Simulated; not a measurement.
A set of 12 reactions (isomerisation), with CCSD(T)/CBS values in kJ/mol:

```tsv
reaction	ΔE
`COC1=CC1` → `CC1(O)C=C1`	-64.5
`C[SiH](S)[SiH2][AlH2]` → `[CH3][AlH][SiH2]S[SiH3]`	-24.1
`CSC(O)[SiH3]` → `CO[SiH2]SC`	-209.8
`COC1=CC1` → `CC1=C(O)C1`	-55.0
`CBO[SiH2][SiH3]` → `BOC([SiH3])[SiH3]`	203.7
`CC(=O)[O][GeH3]` → `[CH3][GeH2][C](=O)O`	48.2
`C[O][In]([CH3])[Cl]` → `C[CH2][In]([OH])[Cl]`	-43.3
`CC[SiH](O)O` → `COC[SiH2]O`	266.3
`CC(=N)Cl` → `C=C(N)Cl`	39.1
`N[B]([GeH3])CF` → `C[N]([GeH3])BF`	-165.5
`[GeH3][SiH]1CS1` → `[SiH3][CH]1[S][GeH2]1`	34.2
`COB([SiH3])Cl` → `C[SiH2]B(O)Cl`	-86.4
```

Calculated with an electronic-structure code (gas phase, PBE0-D4/def2-TZVP geometries, no zero-point term in ΔE). CCSD(T)/CBS is the MP2 limit (def2-TZVPP, def2-QZVPP) plus CCSD(T) − MP2 in def2-TZVPP, frozen cores. Functionals use def2-TZVPP. B3LYP here is the variant with VWN-RPA as its local correlation; programs differ in this. Elements past krypton have def2 core potentials. For Ge, In outer-core shells are correlated without core-valence functions, which leaves a few kJ/mol of doubt a bond. Scalar relativity is left out up to krypton. Each species was taken in one conformer, which may not be the lowest. Close contacts that the SMILES don't draw, and that count in the energies: Al···S 2.52 Å in `C[SiH](S)[SiH2][AlH2]`; H···Al 1.98 Å in `[CH3][AlH][SiH2]S[SiH3]`.

Task: Give the mean, mean absolute and largest difference (level minus CCSD(T)/CBS, kJ/mol) for: PBE-D4, r2SCAN-D4, PBE0-D4, B3LYP-D4, ωB97M-V, B2PLYP, r2SCAN, PBE0, CCSD/def2-TZVPP, CCSD(T)/def2-TZVPP, HF/def2-QZVPP, MP2/def2-QZVPP, SCS-MP2/def2-QZVPP, CCSD/CBS(def2). (Best estimate.)

Result: Computed: 
```json
{"level": "PBE-D4", "mean": "4.6", "mean absolute": "10.3", "largest": "20.9"}
{"level": "r2SCAN-D4", "mean": "4.0", "mean absolute": "5.3", "largest": "15.4"}
{"level": "PBE0-D4", "mean": "3.8", "mean absolute": "7.1", "largest": "16.6"}
{"level": "B3LYP-D4", "mean": "2.9", "mean absolute": "5.9", "largest": "15.3"}
{"level": "ωB97M-V", "mean": "1.3", "mean absolute": "3.5", "largest": "7.4"}
{"level": "B2PLYP", "mean": "1.8", "mean absolute": "4.1", "largest": "12.3"}
{"level": "r2SCAN", "mean": "4.1", "mean absolute": "5.4", "largest": "15.7"}
{"level": "PBE0", "mean": "4.2", "mean absolute": "7.4", "largest": "18.1"}
{"level": "CCSD/def2-TZVPP", "mean": "1.1", "mean absolute": "3.0", "largest": "6.0"}
{"level": "CCSD(T)/def2-TZVPP", "mean": "0.9", "mean absolute": "3.1", "largest": "5.8"}
{"level": "HF/def2-QZVPP", "mean": "2.8", "mean absolute": "12.2", "largest": "26.8"}
{"level": "MP2/def2-QZVPP", "mean": "-2.7", "mean absolute": "4.7", "largest": "-13.2"}
{"level": "SCS-MP2/def2-QZVPP", "mean": "-1.8", "mean absolute": "4.0", "largest": "-13.4"}
{"level": "CCSD/CBS(def2)", "mean": "0.1", "mean absolute": "1.4", "largest": "-3.8"}
```

The largest T1 diagnostic in the set is 0.014, for `C[O][In]([CH3])[Cl]` (customary mark 0.02).

CCSD(T)/CBS is a level of theory with its own doubt, and the functionals carry their triple-zeta basis error, so these figures describe this set and don't rank the functionals.

Wall-clock times of runs on species here (8 to 14 atoms): PBE-D4/def2-TZVPP single point (23 runs), 1.8 to 10 s each on 2 to 4 threads, plus one NVIDIA H100 GPU for one of the runs; B3LYP-D4/def2-TZVPP single point (23 runs), 2.6 to 11 s each on 2 to 4 threads, plus one NVIDIA H100 GPU for one of the runs; B97M-V/def2-TZVPP single point (13 runs), 6 to 14 s each on 2 to 4 threads, plus one NVIDIA H100 GPU for one of the runs; wB97M-V/def2-TZVPP single point (23 runs), 7 to 25 s each on 2 to 4 threads, plus one NVIDIA H100 GPU for one of the runs; PBE0-D4/def2-TZVP relaxation (23 runs), 14 s to 3.9 min each on 2 to 4 threads, plus one NVIDIA H100 GPU for one of the runs; CCSD(T)/def2-TZVPP single point (23 runs), 20 s to 18 min each on 2 to 4 threads, plus one NVIDIA H100 GPU for one of the runs. They ran on various AMD EPYC, Arm Neoverse and Intel Xeon processors (where recorded). Some hosts and some GPUs were shared, so the times are rough. The program was a development build.
